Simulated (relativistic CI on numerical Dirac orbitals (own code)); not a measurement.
# Slater and spin-orbit integrals, Np XLVII

These numbers are calculated, not measured: Dirac-Coulomb-Breit CI, orbitals from a KLI potential per configuration, model QED, unscaled Slater integrals (own radial code, finite nucleus).

Slater integrals F^k, G^k are unscaled and averaged over j, outside the closed core [Ar] 3d10; ζ comes from projecting the Hamiltonian with its Breit term on Σ l·s of the shell.

- 4s²4p⁶4d¹⁰4f: ζ(4f) = 37399 cm⁻¹; <r>(4f) = 0.2924, <r^2>(4f) = 0.09693 (bohr units).
- 4s²4p⁶4d⁹4f²: ζ(4d) = 180860, F^2(4f,4f) = 364250, F^4(4f,4f) = 239150, F^6(4f,4f) = 175460, F^2(4d,4f) = 319200, F^4(4d,4f) = 207110, G^1(4d,4f) = 319180, G^3(4d,4f) = 222590, G^5(4d,4f) = 164300, ζ(4f) = 37136 cm⁻¹; <r>(4d) = 0.3158, <r^2>(4d) = 0.1142, <r>(4f) = 0.2927, <r^2>(4f) = 0.09719 (bohr units).
- 4s²4p⁵4d¹⁰4f²: ζ(4p) = 1.5503e+06, F^2(4f,4f) = 364200, F^4(4f,4f) = 239110, F^6(4f,4f) = 175440, F^2(4p,4f) = 324550, G^2(4p,4f) = 253610, G^4(4p,4f) = 187050, ζ(4f) = 37026 cm⁻¹; <r>(4p) = 0.3127, <r^2>(4p) = 0.1111, <r>(4f) = 0.2928, <r^2>(4f) = 0.09721 (bohr units).

Averages of the first 10 configurations, taken without configuration mixing, which lowers the lowest level and can move excited configurations by several eV; other configurations of the list can lie among them:

| Configuration | Parity | States | Average energy above the lowest level (eV) |
| --- | --- | --- | --- |
| 4s²4p⁶4d¹⁰4f | odd | 14 | 10.1 |
| 4s²4p⁶4d⁹4f² | even | 910 | 344.4 |
| 4s²4p⁵4d¹⁰4f² | odd | 546 | 742.2 |
| 4s²4p⁶4d¹⁰5s | even | 2 | 464.1 |
| 4s²4p⁶4d¹⁰5p | odd | 6 | 616.9 |
| 4s4p⁶4d¹⁰4f² | even | 182 | 1104.2 |
| 4s²4p⁴4d¹⁰4f³ | odd | 5460 | 1475.4 |
| 4s²4p⁶4d¹⁰5d | even | 10 | 786.2 |
| 4s²4p⁶4d⁹4f5s | odd | 280 | 794.3 |
| 4s²4p⁶4d⁸4f²5s | even | 8190 | 1128.1 |

The run behind this needed 3.5 s of wall time on one thread (processor not recorded).
